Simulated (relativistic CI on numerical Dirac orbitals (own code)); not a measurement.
## Level scheme of Po72+

Computed by Dirac-Coulomb-Breit CI, separate exchange-only KLI orbitals for each configuration, model QED, unscaled Slater integrals (own radial code, finite nucleus).

Configurations in the expansion (outside the closed core [Ne]): 3s2, 3s 3p, 3p2, 3s 3d, 3d2, 3p 3d, 3p 4s, 3d 4s, 3s 4s, 3s 4p, 3s 4d, 3s 4f, 3s 5s, 3s 5p, 3s 5d, 4s2, 3s 5f, 3s 5g, 3s 6s, 3s 6p, 3s 6d. Levels of other configurations are missing.

```csv
No.,Configuration,Term,J,E (eV),%,Landé g
1,3s2,1S,0,0.00,99,
2,3s 3p,3P°,0,172.24,100,
3,3s 3p,3P°,1,191.56,71,1.328
4,3p2,3P,0,410.02,68,
5,3s 3p,3P°,2,851.62,100,1.480
6,3s 3p,1P°,1,895.78,70,1.130
7,3p2,1D,2,1067.70,52,1.124
8,3p2,3P,1,1072.08,100,1.483
9,3s 3d,3D,1,1102.66,100,0.483
10,3s 3d,3D,2,1121.81,61,1.119
11,3s 3d,3D,3,1251.98,100,1.315
12,3s 3d,1D,2,1272.12,67,1.042
13,3p 3d,3F°,2,1287.52,75,0.744
14,3p 3d,3D°,1,1330.26,52,0.810
15,3p 3d,3P°,2,1460.14,47,1.269
16,3p 3d,3F°,3,1464.36,49,1.096
17,3p2,3P,2,1759.35,65,1.307
18,3p2,1S,0,1782.59,68,
19,3p 3d,3D°,2,1983.48,52,1.033
20,3p 3d,3F°,3,1995.23,50,1.067
21,3p 3d,3P°,0,1995.40,100,
22,3p 3d,3P°,1,1995.84,57,1.081
23,3p 3d,3F°,4,2119.01,100,1.233
24,3p 3d,3P°,2,2132.73,45,1.215
25,3p 3d,3D°,3,2154.06,65,1.199
26,3p 3d,1P°,1,2169.54,64,1.058
27,3d2,3F,2,2221.98,71,0.762
28,3d2,3P,0,2254.32,67,
29,3d2,3F,3,2366.15,100,1.066
30,3d2,3P,2,2380.25,50,1.158
31,3d2,1G,4,2383.53,74,1.047
32,3d2,3P,1,2387.10,100,1.485
33,3d2,3F,4,2520.81,74,1.168
34,3d2,1D,2,2533.47,47,1.194
35,3d2,1S,0,2566.75,67,
36,3s 4s,3S,1,4383.82,100,1.982
37,3s 4s,1S,0,4402.43,100,
38,3s 4p,3P°,0,4473.38,100,
39,3s 4p,3P°,1,4475.07,67,1.317
40,3p 4s,3P°,0,4587.90,100,
41,3p 4s,3P°,1,4588.16,66,1.316
42,3s 4p,3P°,2,4749.82,100,1.487
43,3s 4p,1P°,1,4755.67,67,1.159
44,3s 4d,3D,1,4840.65,100,0.493
45,3s 4d,3D,2,4841.75,63,1.090
46,3s 4d,3D,3,4904.65,100,1.322
47,3s 4d,1D,2,4906.96,63,1.056
48,3s 4f,3F°,2,4956.44,100,0.659
49,3s 4f,3F°,3,4959.83,74,1.050
50,3s 4f,3F°,4,4984.04,100,1.239
51,3s 4f,1F°,3,4991.78,74,1.015
52,3p 4s,3P°,2,5272.37,100,1.483
53,3p 4s,1P°,1,5277.99,67,1.144
54,3d 4s,3D,1,5495.66,100,0.479
55,3d 4s,3D,2,5497.17,61,1.085
56,3d 4s,3D,3,5646.78,100,1.317
57,3d 4s,1D,2,5649.62,61,1.046
58,3s 5s,3S,1,6327.87,100,1.985
59,3s 5s,1S,0,6334.52,100,
60,3s 5p,3P°,0,6372.03,100,
61,3s 5p,3P°,1,6372.62,67,1.320
62,3s 5p,3P°,2,6510.35,100,1.490
63,3s 5p,1P°,1,6512.08,67,1.162
64,3s 5d,3D,1,6554.54,100,0.497
65,3s 5d,3D,2,6555.11,63,1.093
66,3s 5d,3D,3,6587.39,100,1.325
67,3s 5d,1D,2,6588.60,63,1.060
68,3s 5f,3F°,2,6613.05,100,0.663
69,3s 5f,3F°,3,6614.21,68,1.048
70,3s 5f,3F°,4,6627.30,100,1.242
```

Energies count from the lowest computed level; ° marks odd parity.

The mean weight of the leading LS term, summed over parents, in these 70 levels is 79 %, and that of the leading jj configuration (from the same eigenvectors) 99 %, so the LS labels are nominal.

At this charge energies of transitions that change n are usually good to better than 1 %, and those within a shell (Δn = 0) to a few per cent.

LS names give the leading component of a level, which can be under half, so a name can repeat, a term be missing and a line seem to break the LS rules.

The run behind this took 1.3 s on one thread (processor not recorded).
